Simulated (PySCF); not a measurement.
# A survey of $^{29}$Si NMR shifts

Theory: coordinates at the GFN2-xTB level, GIAO PBE0/pcSseg-1 shieldings, in PySCF (no solvent model, one averaged value for each set of equivalent atoms, non-relativistic Hamiltonian, single conformer).

Shieldings were converted by a linear fit to measured shifts: $^{29}$Si: δ = 279.94 − 0.822σ (rms 8.9 ppm, 72 shifts, 25.8 ppm with the 6 outliers that the fit left out vs TMS, solution or neat liquid). Occasional misses reach two or three times the rms, and more in compound classes unlike the fitted ones.

**Question.** Give the $^{29}$Si shifts of `C#C[SiH2][Si@](O)(C=C)C=O`, `CCCN[C@H]1C=CC[SiH2]1`, `C[SiH2][C@@H](F)C#C[SiH2]C(Cl)Cl`, `F[C@@H]1[SiH2]C=C[SiH2][C@@H]1C(Cl)Cl`, `CCC[Si@H]1C[SiH2][SiH2][SiH2]1`, `C=C1C[SiH2]O[Si@]1(C)Cl`, `CC[Si@](O)([SiH3])S[SiH3]`.

**Answer.** 
```
                                                                 compound                                              environment  δ (ppm)
          [CH:1]#[C:2][SiH2:3][Si@:4]([OH:5])([CH:6]=[CH2:7])[CH:8]=[O:9]                        Si4: silicon bonded to 2 C, O, Si    -30.7
          [CH:1]#[C:2][SiH2:3][Si@:4]([OH:5])([CH:6]=[CH2:7])[CH:8]=[O:9]                        Si3: silicon bonded to C, Si, 2 H    -94.1
                                                    CCCN[C@H]1C=CC[SiH2]1         silicon bonded to 2 C, 2 H, in a 5-membered ring    -35.0
   [CH3:1][SiH2:2][C@@H:3]([F:4])[C:5]#[C:6][SiH2:7][CH:8]([Cl:9])[Cl:10]                          Si2: silicon bonded to 2 C, 2 H    -36.6
   [CH3:1][SiH2:2][C@@H:3]([F:4])[C:5]#[C:6][SiH2:7][CH:8]([Cl:9])[Cl:10]                          Si7: silicon bonded to 2 C, 2 H    -54.8
[F:1][C@@H:2]1[SiH2:3][CH:4]=[CH:5][SiH2:6][C@@H:7]1[CH:8]([Cl:9])[Cl:10]    Si3: silicon bonded to 2 C, 2 H, in a 6-membered ring    -52.1
[F:1][C@@H:2]1[SiH2:3][CH:4]=[CH:5][SiH2:6][C@@H:7]1[CH:8]([Cl:9])[Cl:10]    Si6: silicon bonded to 2 C, 2 H, in a 6-membered ring    -53.8
           [CH3:1][CH2:2][CH2:3][Si@H:4]1[CH2:5][SiH2:6][SiH2:7][SiH2:8]1  Si4: silicon bonded to 2 C, Si, H, in a 5-membered ring    -29.8
           [CH3:1][CH2:2][CH2:3][Si@H:4]1[CH2:5][SiH2:6][SiH2:7][SiH2:8]1  Si6: silicon bonded to C, Si, 2 H, in a 5-membered ring    -61.4
           [CH3:1][CH2:2][CH2:3][Si@H:4]1[CH2:5][SiH2:6][SiH2:7][SiH2:8]1   Si7: silicon bonded to 2 Si, 2 H, in a 5-membered ring   -107.5
           [CH3:1][CH2:2][CH2:3][Si@H:4]1[CH2:5][SiH2:6][SiH2:7][SiH2:8]1   Si8: silicon bonded to 2 Si, 2 H, in a 5-membered ring   -114.8
                [CH2:1]=[C:2]1[CH2:3][SiH2:4][O:5][Si@:6]1([CH3:7])[Cl:8]  Si6: silicon bonded to 2 C, Cl, O, in a 5-membered ring      1.1
                [CH2:1]=[C:2]1[CH2:3][SiH2:4][O:5][Si@:6]1([CH3:7])[Cl:8]   Si4: silicon bonded to C, O, 2 H, in a 5-membered ring    -13.8
                     [CH3:1][CH2:2][Si@:3]([OH:4])([SiH3:5])[S:6][SiH3:7]                       Si3: silicon bonded to C, O, S, Si     15.5
                     [CH3:1][CH2:2][Si@:3]([OH:4])([SiH3:5])[S:6][SiH3:7]                            Si7: silicon bonded to S, 3 H    -60.9
                     [CH3:1][CH2:2][Si@:3]([OH:4])([SiH3:5])[S:6][SiH3:7]                           Si5: silicon bonded to Si, 3 H   -103.9
```

**Question.** Order these by $^{29}$Si shift, lowest first.
A. C1=C[Si]2(CC1)CCOCC2
B. C=C(O[SiH3])OCF
C. C=C(CC(F)(F)F)[Si@@H](N)F

**Answer.** B (-38.7 ppm, silicon bonded to O, 3 H), C (-20.1 ppm, silicon bonded to C, F, N, H), A (1.0 ppm, silicon bonded to 4 C, in a 5-membered ring).

Timing: 10 timed runs behind this (PBE0/pcSseg-1 NMR shielding; inputs of 14 to 24 atoms) took 36 s to 3.2 min of wall time each (median 71 s), on one thread of various Arm Neoverse and Intel Xeon processors. The hosts were shared, so the times are rough.
